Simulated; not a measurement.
[Cu(C2H2)2]+ (C4H4Cu⁺). The state is a singlet with charge 1. Geometry relaxed at B3LYP-D4/def2-SVP.

```xyz
9

Cu    0.000    0.000    0.000
C     0.188   -0.047   -2.096
C     1.029   -0.818   -1.644
H    -0.490    0.587   -2.656
H     1.815   -1.528   -1.415
C    -1.012   -0.030    1.846
C    -0.205    0.894    1.895
H    -1.769   -0.796    1.968
H     0.444    1.737    2.103
```

Task: Estimate the harmonic wavenumbers at RKS B3LYP-D4/def2-SVP (unscaled). Is this a minimum?

Result: 82, 83, 99, 283, 286, 286, 352, 679, 682, 726, 726, 775, 775, 796, 810, 1968, 1969, 3321, 3321, 3416, 3418 cm⁻¹. Yes, no mode is imaginary beyond noise. Zero-point energy 148.6 kJ/mol. It took 40 s on 4 threads of INTEL XEON PLATINUM 8581C on a shared host.

Hardware: 4 threads of Intel Xeon Platinum 8581C. The machine was shared with other jobs. The program was a development build.
